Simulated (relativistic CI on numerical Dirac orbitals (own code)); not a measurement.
Fm LIV: sensitivity of the levels to the model

Base calculation: Dirac-Coulomb-Breit CI, KLI orbitals optimised for each configuration, QED by a radiative potential, unscaled Slater integrals.

Configurations in the expansion (outside the closed core [Ar] 3d10): 4s2.4p6.4d10.4f, 4s2.4p6.4d9.4f2, 4s2.4p5.4d10.4f2, 4s2.4p6.4d10.5s, 4s2.4p4.4d10.4f3, 4s2.4p6.4d10.5p, 4s.4p6.4d10.4f2, 4s2.4p6.4d9.4f.5s, 4s2.4p6.4d10.5d, 4s2.4p6.4d8.4f2.5s, 4s2.4p6.4d9.5s2, 4s2.4p6.4d9.4f.5p, 4s2.4p6.4d10.5f, 4p6.4d10.4f3, 4s2.4p6.4d9.5s.5p, 4s2.4p6.4d10.5g. Levels of other configurations are missing.

Variants: (1) configuration mixing switched off. Shifts of the energy above 4s2.4p6.4d10.4f 2F°_5/2, in eV, for the lowest level and the first level of each name with at least 55 % of one term (blank where a level changes its place among those of its configuration and J or its character, or is not in the variant):

```csv
Level,Base,Δ(1)
4s2.4p6.4d10.4f 2F°_5/2,0.000,0.000
4s2.4p6.4d10.4f 2F°_7/2,24.884,-0.002
4s2.4p6.4d9.4f2 4F_3/2,324.283,-0.754
4s2.4p6.4d9.4f2 4P_1/2,340.826,-0.658
4s2.4p6.4d9.4f2 4K_15/2,351.526,-0.820
4s2.4p6.4d9.4f2 2L_17/2,357.916,-0.819
4s2.4p6.4d9.4f2 2D_3/2,359.390,-0.737
4s2.4p6.4d9.4f2 4K_17/2,376.572,-0.820
```

At this charge energies of transitions that change n are usually good to better than 1 %, and those within a shell (Δn = 0) to a few per cent.

Ionisation energy from the two ground configurations alone: base 2988.4 eV. The NIST ASD value (theoretical) is 2950 eV.

LS names give the leading component of a level, which can be under half, so a name can repeat, a term be missing and a line seem to break the LS rules.

Timing: two timed runs behind this took 2.6 s of wall time each, on one thread (processor not recorded).
